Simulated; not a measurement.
Computed with an electronic-structure code on PBE0-D4/def2-TZVP structures; ΔE is electronic, products minus reactants. CBS: MP2 limit from def2 TZ/QZ plus the TZ coupled-cluster correction, frozen cores. Elements past krypton have def2 core potentials. For Te outer-core shells are correlated without core-valence functions, which leaves a few kJ/mol of doubt a bond. One conformer a species, not always the lowest.

Consider the formal exchange of groups at the Si–C bond: `[SiH3]C[SiH2][TeH]` + `C=NC#N` → `C=N[SiH2][TeH]` + `N#CC[SiH3]`.

| level | ΔE (eV) |
| --- | --- |
| MP2/def2-TZVPP | -0.74 |
| HF/CBS(def2) | -0.89 |

Question: What does CCSD(T)/CBS give? (An estimate is asked.)

Answer: Computed: -0.73 eV. The listed levels differ from it by -0.01, -0.16 eV.

Largest T1 diagnostic among the species: 0.016.

In def2-TZVPP, CCSD(T) changes the Hartree–Fock value by +0.17 eV (the triples alone add +0.04 eV) and MP2 changes it by +0.14 eV. The D4 term adds +0.05 eV with B3LYP and +0.03 eV with PBE0; it sums over pairs of atoms, weighted by their polarisabilities, and B3LYP, whose exchange is more repulsive, gets the larger term.

B3LYP here is the variant with VWN-RPA as its local correlation; programs differ in this.

CCSD(T)/CBS has its own doubt, a few kJ/mol and more with outer-core shells, so smaller differences from it don't rank the levels.

Wall-clock times of runs on species here (6 to 12 atoms): PBE0-D4/def2-TZVPP single point (4 runs), 1.5 to 8.5 s each; CCSD(T)/def2-TZVPP single point (4 runs), 20 s to 7.2 min each. They ran on 2 to 4 threads of various AMD EPYC, Arm Neoverse and Intel Xeon processors. The hosts were shared with other jobs. The program was a development build.
